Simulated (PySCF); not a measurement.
Magnetic shielding above rings: a mixed set.

NICS = −σ at a ghost point: NICS(0) at the centroid of the ring atoms, NICS(1) 1 Å to either side along the normal of their mean plane, zz for the tensor component along that normal. Level: GIAO PBE0/pcSseg-1 (PySCF, non-relativistic, gas phase) on the GFN2-xTB geometries, one conformer each. Atom numbers follow the mapped SMILES.

**Question.** Order these rings by mean NICS(1)zz, lowest (most negative) first (ppm).
A. ring C2–C4–S5 in `[CH3:1][C@@:2]1([F:3])[CH2:4][S:5]1`
B. ring C2–C3–S4–C5 in `[F:1][CH:2]1[CH2:3][S:4][CH2:5]1`
C. ring C1–C2–C3 in `[cH:1]1[cH:2][cH+:3]1` (charge +1)
D. ring C6–C7–C8 in `[CH:1]#[C:2][CH2:3][P:4]([CH3:5])[CH:6]1[CH2:7][CH2:8]1`
E. ring C3–C4–P7 in `[CH2:1]=[CH:2][C@@H:3]1[C@@H:4]([CH:5]=[CH2:6])[P:7]1[CH3:8]`
F. ring C3–C4–C5–C6–C8–C9 in `[CH:1]#[C:2][c:3]1[cH:4][cH:5][c:6]([S-:7])[cH:8][cH:9]1` (charge -1)

**Answer.** C (-28.1), D (-23.2), E (-21.3), A (-18.9), F (-16.2), B (4.2).

```csv
SMILES,ring,NICS(0),NICS(1),NICS(1)zz,HOMA,rms pucker (Å),ring atoms with four or more neighbours
c1c[cH+]1,3-membered carbocycle; bonds drawn aromatic by RDKit's count,-22.5,-14.6,-28.1,0.97,0.00,0
C#CCP(C)C1CC1,3-membered carbocycle; formal bonds all single,-44.5,-8.8,-23.2,–,0.00,3
C=C[C@@H]1[C@@H](C=C)P1C,3-membered ring with P; formal bonds all single,-38.4,-9.3,-21.3,–,0.00,2
C[C@@]1(F)CS1,3-membered ring with S; formal bonds all single,-44.6,-7.6,-18.9,–,0.00,2
C#Cc1ccc([S-])cc1,6-membered carbocycle; formal bonds all aromatic,-4.4,-7.5,-16.2,0.91,0.00,0
FC1CSC1,4-membered ring with S; formal bonds all single,-4.1,-1.0,4.2,–,0.11,3
```

NICS(0) gives another order. The isotropic NICS(1) gives another order. HOMA uses Krygowski's 1993 parameters; it is left out where a ring has a four-coordinate atom, a triple bond, no multiple bond or a kind of bond without parameters. NICS(1) and NICS(1)zz are means over the two faces.

Run times: 6 timed runs behind this (PBE0/pcSseg-1 NMR shielding; inputs of 6 to 19 atoms) needed 2.5 to 59 s of wall time each (median 12 s), on one thread of various AMD EPYC and Arm Neoverse processors (where recorded). Some machines were shared with other jobs.
